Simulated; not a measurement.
Reactions of ClH₆NOSi₂ (`N[SiH](Cl)O[SiH3]`).

Program: an electronic-structure code. Geometries: PBE0-D4/def2-TZVP. ΔE: electronic, gas phase. CCSD(T)/CBS adds triple-zeta CCSD(T) − MP2 to the extrapolated MP2 energy (def2 sets, frozen cores). This one scheme is used for every species. Elements past krypton have def2 core potentials. For Te outer-core shells are correlated without core-valence functions, which leaves a few kJ/mol of doubt a bond. One conformer a species, not always the lowest.

Task: Order these by ΔE at CCSD(T)/CBS, lowest first. (Best estimate.)
A. `N[SiH](Cl)O[SiH3]` + `N[SiH](F)S` → `N[Si@H](F)S[Si@@H](N)Cl` + `O[SiH3]`
B. `N[SiH](Cl)O[SiH3]` + `BCCB` → `BC[SiH](N)Cl` + `BCO[SiH3]`
C. `N[SiH](Cl)O[SiH3]` + H–F → `F[SiH](Cl)O[SiH3]` + NH₃
D. `N[SiH](Cl)O[SiH3]` + `N[SiH3]` → `N[SiH](Cl)N[SiH3]` + `O[SiH3]`
E. `N[SiH](Cl)O[SiH3]` + `OB(O)O` → `OB(O)O[SiH3]` + `N[SiH](O)Cl`
F. `N[SiH](Cl)O[SiH3]` + `COB(F)Cl` → `CO[SiH](N)Cl` + `FB(Cl)O[SiH3]`
G. `N[SiH](Cl)O[SiH3]` + `N=CCl` → `N=C([SiH3])Cl` + `N[SiH](O)Cl`
H. `N[SiH](Cl)O[SiH3]` + `C=C[Te][SiH2]C` → `C=C[Si](N)(Cl)O[SiH3]` + `C[SiH2][TeH]`

Result: C (-83.5 kJ/mol), H (-41.3 kJ/mol), E (+14.0 kJ/mol), F (+24.3 kJ/mol), D (+47.8 kJ/mol), A (+63.5 kJ/mol), G (+95.8 kJ/mol), B (+169.0 kJ/mol).

Largest T1 diagnostic: 0.013, for `N=C([SiH3])Cl`.

Wall times of runs on species here: PBE0-D4/def2-TZVP vibrational analysis (18 runs), 1.2 s to 4.1 min each. They ran on 2 to 4 threads of various AMD EPYC, Arm Neoverse and Intel Xeon processors (where recorded), plus one NVIDIA H100 GPU for 2 of the runs. Some shared hosts and GPUs; development build.
